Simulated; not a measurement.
The numbers below are computed, except where a source is named.
Numerical settings for the uranium ion U+, [Rn] 5f3 7s2. Code: a radial shooting solver on a logarithmic mesh with Libxc functionals. Model: Dirac Kohn-Sham, PBE, spin-unpolarised, spherical densities, finite nucleus; open shells fill j = l - 1/2 first; Fermi nuclear charge, rms radius 5.8571 fm. The defaults (mesh step 0.008 in ln r, mesh end at 40 bohr or more with all orbitals vanishing there, Anderson mixing 0.5 over 9 steps, residual threshold near 1e-9 with the energy settled to 1e-9 hartree or 1e-11 of itself, here a cap of 72 iterations) give E = -28064.711 hartree and 7s1/2 at -9.883 eV in 16 iterations. Run on one thread of a shared host, so times are rough (Arm Neoverse V1): 0.23 s of CPU time, 0.23 s wall, 16 iterations on 2398 mesh points. Changes against that run (0 stands for a change within the tolerance of the run):

\begin{tabular}{lrrrrr}
setting & iterations & converged & E (mhartree) & e(7s1/2) (meV) & CPU (s) \\ \hline
mesh step in ln r 0.02 & 16 & yes & +0.00215 & 0 & 0.1 \\
mesh step in ln r 0.05 & 16 & yes & +0.396 & +0.0223 & 0.05 \\
mesh step in ln r 0.005 & 16 & yes & 0 & 0 & 0.34 \\
residual threshold 1e-05 & 10 & yes & 0 & +0.17 & 0.17 \\
residual threshold 1e-13 & 28 & yes & 0 & 0 & 0.29 \\
mixing 0.05 & 20 & yes & 0 & 0 & 0.28 \\
linear mixing, mixing 0.8 & 72 & no & 0 & +0.00276 & 0.86 \\
linear mixing, mixing 1 & 72 & no & +1.26e+06 & +8.2e+03 & 3.2 \\
mixing history 2 & 18 & yes & 0 & 0 & 0.24 \\
iteration cap 2 & 2 & no & +2.08e+03 & -3.77e+03 & 0.05 \\
\end{tabular}

No run marked as converged misses the energy by more than 1 mhartree. A mesh that ends early acts as a hard wall.
